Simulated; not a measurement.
System: As$_{2}$, charge -1, doublet. As2- (parent SMILES [As]#[As], doublet).
B3LYP-D3(BJ)/def2-TZVP minimum from the program:
```xyz
2

As     0.0000     0.0000    -1.1026
As     0.0000     0.0000     1.1026
```
Charge -1, spin multiplicity 2.

Total energies in aug-cc-pVDZ, 11 correlated electrons, 28 frozen orbitals. Radicals and triplets start from unrestricted determinants; spin-orbit coupling is neglected. Correlated methods leave the cores frozen (noble-gas shells, and filled d and f shells in the p block). No relativity. The UHF reference of As2- (parent SMILES [As]#[As], doublet) is spin-contaminated (<S^2> up to 0.59 over the pure value in the sets run). The spin of As2- (parent SMILES [As]#[As], doublet) was assumed, and the state is the lowest solution found for it.

```csv
method,program,energy (Eh),minus CCSDTQ (mEh)
HF,unnamed code,-4468.38126,240.07
MP2,unnamed code,-4468.56760,53.73
CCSD,unnamed code,-4468.60391,17.41
CCSD(T),unnamed code,-4468.61742,3.90
CCSDT(Q),unnamed code,-4468.62156,-0.23
CCSDTQ,unnamed code,-4468.62133,0.00
```

Rough core times of the program's runs on a shared machine: CCSD(T) 90 s, CCSDT(Q) 3 min, CCSDTQ 90 min.
